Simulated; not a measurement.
**Molecular dynamics of CH₆BFN₂O**

input.yaml

```yaml
crystal:
  periodic: [false, false, false]
  atoms:
    - { symbol: "N", position_ang: [-0.566397, -1.220602, 0.753966] }
    - { symbol: B, position_ang: [0.649645, -0.504443, 0.617298] }
    - { symbol: O, position_ang: [1.80796, -0.86778, 1.322566] }
    - { symbol: "N", position_ang: [0.624981, 0.633488, -0.361214] }
    - { symbol: C, position_ang: [-0.631143, 0.80723, -1.141315] }
    - { symbol: F, position_ang: [-1.852912, 0.679173, -0.34797] }
    - { symbol: H, position_ang: [-0.730805, -2.026244, 1.397548] }
    - { symbol: H, position_ang: [-1.417625, -0.677194, 0.407844] }
    - { symbol: H, position_ang: [2.555773, -0.26447, 0.951489] }
    - { symbol: H, position_ang: [0.956948, 1.566186, 0.009201] }
    - { symbol: H, position_ang: [-0.680594, 0.00418, -1.932787] }
    - { symbol: H, position_ang: [-0.639032, 1.815276, -1.642727] }
magnetization:
  spin_polarized: true
basis:
  gaussian: { orbitals: STO-3G }
hamiltonian:
  xc: revpbe
md:
  timestep: 0.25
  n_steps: 169
  ensemble: nvt_langevin
  temperature: 300.0
  initial_velocities: maxwell_boltzmann
  seed: 928543
  friction: 1.0
```

Run as:

```bash
$ dft run input.yaml --threads 1 --pin off --max-ram 2048MiB --backend cpu --events-out ev --progress --plain --runs-dir out
```

It starts from a relaxed structure.

Output, in part (one step line in 3, the closing report, with atoms numbered from 0):

```
md step     0: t =     0.00 fs  T =   275.0 K  F+E_penalty+E_count = -9426.65285502 eV  E_kin = 0.426558 eV  (27 SCF iters)
md step     3: t =     0.75 fs  T =   263.1 K  F+E_penalty+E_count = -9426.62840967 eV  E_kin = 0.408064 eV  (23 SCF iters)
md step     6: t =     1.50 fs  T =   272.2 K  F+E_penalty+E_count = -9426.58962148 eV  E_kin = 0.422154 eV  (23 SCF iters)
md step     9: t =     2.25 fs  T =   200.8 K  F+E_penalty+E_count = -9426.56010912 eV  E_kin = 0.311516 eV  (22 SCF iters)
md step    12: t =     3.00 fs  T =   191.7 K  F+E_penalty+E_count = -9426.53029442 eV  E_kin = 0.297335 eV  (23 SCF iters)
md step    15: t =     3.75 fs  T =   305.8 K  F+E_penalty+E_count = -9426.51817659 eV  E_kin = 0.474400 eV  (23 SCF iters)
md step    18: t =     4.50 fs  T =   350.4 K  F+E_penalty+E_count = -9426.52139552 eV  E_kin = 0.543510 eV  (22 SCF iters)
md step    21: t =     5.25 fs  T =   223.4 K  F+E_penalty+E_count = -9426.52790898 eV  E_kin = 0.346592 eV  (22 SCF iters)
md step    24: t =     6.00 fs  T =   276.2 K  F+E_penalty+E_count = -9426.55510137 eV  E_kin = 0.428470 eV  (22 SCF iters)
md step    27: t =     6.75 fs  T =   277.4 K  F+E_penalty+E_count = -9426.57246590 eV  E_kin = 0.430259 eV  (22 SCF iters)
md step    30: t =     7.50 fs  T =   229.1 K  F+E_penalty+E_count = -9426.57024896 eV  E_kin = 0.355388 eV  (23 SCF iters)
md step    33: t =     8.25 fs  T =   322.4 K  F+E_penalty+E_count = -9426.56384061 eV  E_kin = 0.500010 eV  (23 SCF iters)
md step    36: t =     9.00 fs  T =   316.3 K  F+E_penalty+E_count = -9426.55393645 eV  E_kin = 0.490688 eV  (22 SCF iters)
md step    39: t =     9.75 fs  T =   357.8 K  F+E_penalty+E_count = -9426.55216884 eV  E_kin = 0.555035 eV  (22 SCF iters)
md step    42: t =    10.50 fs  T =   342.0 K  F+E_penalty+E_count = -9426.55368939 eV  E_kin = 0.530500 eV  (22 SCF iters)
md step    45: t =    11.25 fs  T =   292.2 K  F+E_penalty+E_count = -9426.54666817 eV  E_kin = 0.453244 eV  (23 SCF iters)
md step    48: t =    12.00 fs  T =   265.0 K  F+E_penalty+E_count = -9426.51806631 eV  E_kin = 0.411053 eV  (28 SCF iters)
md step    51: t =    12.75 fs  T =   261.8 K  F+E_penalty+E_count = -9426.51738480 eV  E_kin = 0.406151 eV  (23 SCF iters)
md step    54: t =    13.50 fs  T =   264.0 K  F+E_penalty+E_count = -9426.52650634 eV  E_kin = 0.409571 eV  (23 SCF iters)
md step    57: t =    14.25 fs  T =   343.9 K  F+E_penalty+E_count = -9426.52302334 eV  E_kin = 0.533442 eV  (23 SCF iters)
md step    60: t =    15.00 fs  T =   324.3 K  F+E_penalty+E_count = -9426.49114552 eV  E_kin = 0.502978 eV  (23 SCF iters)
md step    63: t =    15.75 fs  T =   278.8 K  F+E_penalty+E_count = -9426.45957278 eV  E_kin = 0.432465 eV  (23 SCF iters)
md step    66: t =    16.50 fs  T =   258.9 K  F+E_penalty+E_count = -9426.43187987 eV  E_kin = 0.401593 eV  (22 SCF iters)
md step    69: t =    17.25 fs  T =   242.4 K  F+E_penalty+E_count = -9426.45478033 eV  E_kin = 0.375915 eV  (23 SCF iters)
md step    72: t =    18.00 fs  T =   346.9 K  F+E_penalty+E_count = -9426.49883479 eV  E_kin = 0.538134 eV  (23 SCF iters)
md step    75: t =    18.75 fs  T =   259.5 K  F+E_penalty+E_count = -9426.48804926 eV  E_kin = 0.402494 eV  (23 SCF iters)
md step    78: t =    19.50 fs  T =   255.0 K  F+E_penalty+E_count = -9426.46845520 eV  E_kin = 0.395462 eV  (22 SCF iters)
md step    81: t =    20.25 fs  T =   167.7 K  F+E_penalty+E_count = -9426.46037883 eV  E_kin = 0.260099 eV  (22 SCF iters)
md step    84: t =    21.00 fs  T =   307.3 K  F+E_penalty+E_count = -9426.45901105 eV  E_kin = 0.476691 eV  (23 SCF iters)
md step    87: t =    21.75 fs  T =   214.9 K  F+E_penalty+E_count = -9426.43187894 eV  E_kin = 0.333282 eV  (23 SCF iters)
md step    90: t =    22.50 fs  T =   412.2 K  F+E_penalty+E_count = -9426.40840792 eV  E_kin = 0.639335 eV  (23 SCF iters)
md step    93: t =    23.25 fs  T =   259.3 K  F+E_penalty+E_count = -9426.40989109 eV  E_kin = 0.402222 eV  (22 SCF iters)
md step    96: t =    24.00 fs  T =   304.0 K  F+E_penalty+E_count = -9426.42976286 eV  E_kin = 0.471503 eV  (23 SCF iters)
md step    99: t =    24.75 fs  T =   306.4 K  F+E_penalty+E_count = -9426.43313607 eV  E_kin = 0.475195 eV  (23 SCF iters)
md step   102: t =    25.50 fs  T =   308.6 K  F+E_penalty+E_count = -9426.43543486 eV  E_kin = 0.478710 eV  (22 SCF iters)
md step   105: t =    26.25 fs  T =   448.4 K  F+E_penalty+E_count = -9426.39798158 eV  E_kin = 0.695549 eV  (23 SCF iters)
md step   108: t =    27.00 fs  T =   246.5 K  F+E_penalty+E_count = -9426.35966649 eV  E_kin = 0.382282 eV  (22 SCF iters)
md step   111: t =    27.75 fs  T =   332.7 K  F+E_penalty+E_count = -9426.38244055 eV  E_kin = 0.516063 eV  (23 SCF iters)
md step   114: t =    28.50 fs  T =   345.8 K  F+E_penalty+E_count = -9426.41170351 eV  E_kin = 0.536450 eV  (23 SCF iters)
md step   117: t =    29.25 fs  T =   364.0 K  F+E_penalty+E_count = -9426.41360477 eV  E_kin = 0.564577 eV  (24 SCF iters)
md step   120: t =    30.00 fs  T =   335.2 K  F+E_penalty+E_count = -9426.37785770 eV  E_kin = 0.519936 eV  (22 SCF iters)
md step   123: t =    30.75 fs  T =   264.7 K  F+E_penalty+E_count = -9426.38667077 eV  E_kin = 0.410618 eV  (28 SCF iters)
md step   126: t =    31.50 fs  T =   329.1 K  F+E_penalty+E_count = -9426.40036181 eV  E_kin = 0.510447 eV  (23 SCF iters)
md step   129: t =    32.25 fs  T =   227.5 K  F+E_penalty+E_count = -9426.35550212 eV  E_kin = 0.352865 eV  (23 SCF iters)
md step   132: t =    33.00 fs  T =   394.6 K  F+E_penalty+E_count = -9426.34858355 eV  E_kin = 0.612005 eV  (23 SCF iters)
md step   135: t =    33.75 fs  T =   339.9 K  F+E_penalty+E_count = -9426.35923912 eV  E_kin = 0.527245 eV  (23 SCF iters)
md step   138: t =    34.50 fs  T =   309.8 K  F+E_penalty+E_count = -9426.34825194 eV  E_kin = 0.480576 eV  (23 SCF iters)
md step   141: t =    35.25 fs  T =   318.2 K  F+E_penalty+E_count = -9426.32559531 eV  E_kin = 0.493616 eV  (23 SCF iters)
md step   144: t =    36.00 fs  T =   395.0 K  F+E_penalty+E_count = -9426.31120269 eV  E_kin = 0.612739 eV  (23 SCF iters)
md step   147: t =    36.75 fs  T =   369.2 K  F+E_penalty+E_count = -9426.31015383 eV  E_kin = 0.572718 eV  (24 SCF iters)
md step   150: t =    37.50 fs  T =   321.2 K  F+E_penalty+E_count = -9426.31769996 eV  E_kin = 0.498165 eV  (23 SCF iters)
md step   153: t =    38.25 fs  T =   330.2 K  F+E_penalty+E_count = -9426.30660151 eV  E_kin = 0.512121 eV  (23 SCF iters)
md step   156: t =    39.00 fs  T =   267.2 K  F+E_penalty+E_count = -9426.30802634 eV  E_kin = 0.414427 eV  (23 SCF iters)
md step   159: t =    39.75 fs  T =   317.5 K  F+E_penalty+E_count = -9426.32791907 eV  E_kin = 0.492447 eV  (23 SCF iters)
md step   162: t =    40.50 fs  T =   240.7 K  F+E_penalty+E_count = -9426.34088061 eV  E_kin = 0.373398 eV  (22 SCF iters)
md step   165: t =    41.25 fs  T =   264.6 K  F+E_penalty+E_count = -9426.37243287 eV  E_kin = 0.410477 eV  (23 SCF iters)
md step   168: t =    42.00 fs  T =   290.1 K  F+E_penalty+E_count = -9426.37414729 eV  E_kin = 0.449986 eV  (23 SCF iters)
md step   169: t =    42.25 fs  T =   282.1 K  F+E_penalty+E_count = -9426.36456228 eV  E_kin = 0.437508 eV  (26 SCF iters)
Total energy: -9426.36459285 eV, -346.4125093677 hartree
Atom 0 at    -0.533311    -1.254701     0.774533 Å, force     0.561814     0.486727    -0.513311 eV/Å
Atom 1 at     0.658343    -0.490353     0.594301 Å, force     1.035927    -0.041018     0.926637 eV/Å
Atom 2 at     1.823610    -0.911023     1.349917 Å, force    -1.861912     0.197668    -0.782949 eV/Å
Atom 3 at     0.596665     0.694050    -0.357114 Å, force     0.864370    -0.706420     0.506407 eV/Å
Atom 4 at    -0.627070     0.806418    -1.149740 Å, force    -1.512549    -0.741481    -0.934397 eV/Å
Atom 5 at    -1.821322     0.730746    -0.346111 Å, force    -0.673138    -0.484323     0.629099 eV/Å
Atom 6 at    -0.681303    -2.018936     1.440150 Å, force     0.288421    -0.852914     0.674952 eV/Å
Atom 7 at    -1.423594    -0.794827     0.509540 Å, force    -0.709773     0.819030    -0.590471 eV/Å
Atom 8 at     2.593394    -0.363482     0.980919 Å, force     0.647086     0.556662    -0.320063 eV/Å
Atom 9 at     0.910734     1.646208    -0.028688 Å, force     0.156096    -0.188877     0.190630 eV/Å
Atom 10 at    -0.694690    -0.083800    -1.903063 Å, force     0.269424     1.008308     0.574033 eV/Å
Atom 11 at    -0.773943     1.792263    -1.679525 Å, force     0.934234    -0.053362    -0.360566 eV/Å
Dipole moment:    -0.014952     0.259262    -0.036820 e Å
```

All steps were run. A run of 0.042 ps of so small a system gives no equilibrium averages. The friction is so strong that the motion is overdamped, so the time scale means little. Limits of this set-up: minimal basis.

The same pairs are bonded in the first frame and the last. Pairs count as bonded within 1.25 times the sum of covalent radii (0.12 Å more for H–H).

Last frame:

```xyz
12
Properties=species:S:1:pos:R:3
N -0.533 -1.255 0.774
B 0.658 -0.490 0.594
O 1.824 -0.911 1.350
N 0.597 0.694 -0.357
C -0.627 0.806 -1.150
F -1.821 0.731 -0.346
H -0.681 -2.019 1.440
H -1.424 -0.795 0.509
H 2.593 -0.363 0.981
H 0.911 1.646 -0.029
H -0.695 -0.084 -1.903
H -0.774 1.792 -1.679
```

The run took 7.9 min on 1 thread of Arm Neoverse V2, with other jobs on the host, peak memory 0.12 GiB.
